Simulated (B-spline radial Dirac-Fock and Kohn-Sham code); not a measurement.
## How the binding energies of Bh⁹⁵⁺ add up

System: the Bh⁹⁵⁺ ion, 1s2 2s2 2p6 3s2 (predicted ground configuration); nuclear rms radius 5.9733 fm (A = 270).

Input of the calculation (task.json; shells as n, l, electrons):

```json
{"items": [{
  "Z": 107,
  "q": 95,
  "cfg": [[1, 0, 2], [2, 0, 2], [2, 1, 6], [3, 0, 2]],
  "A": 270,
  "rrms": 5.9733,
  "do": ["binding"]
}]}
```

Launch: `python xray_run.py task.json out`

Calculated with a radial atomic solver, using multi-electron Dirac-Fock with separately optimised hole states, Breit and Lamb-shift corrections added in first order. Correlation energy is missing from these numbers. Energies are counted from the vacuum level.

All terms are in eV, carry their sign (relaxation lowers the binding energy) and add up to the binding energy; ⟨r⟩ is the mean radius of the orbital in the initial state.

```
  subshell  −ε (Koopmans)  relaxation    Breit  self-energy  vacuum polarisation  binding energy  ⟨r⟩ (bohr)
    K (1s)       181036.2      -38.09  -794.20      -658.13               210.90        179756.7       0.011
   L1 (2s)        44243.9       -5.33  -103.04      -124.60                39.65         44050.6       0.043
L2 (2p1/2)        43343.9       -9.17  -176.75       -24.19                 8.54         43142.3       0.034
L3 (2p3/2)        34727.5       -4.52   -73.85       -12.93                -0.81         34635.4       0.046
   M1 (3s)        17801.2       -0.37   -26.98       -33.31                10.85         17751.3       0.109
```

For the deepest level, K (1s), the Breit terms make up -0.442 % of the binding energy, QED -0.249 % and orbital relaxation -0.021 %.

Spin-orbit splittings: 2p 8506.9 eV.

Going to the tabulated ground configuration of the next ion removes an electron from M1 (3s), computed at 17751.3 eV. NIST lists 17700 ± 400 eV as the ionisation energy of this species (theoretical), -51.35 eV from the computed value, within the stated uncertainty.
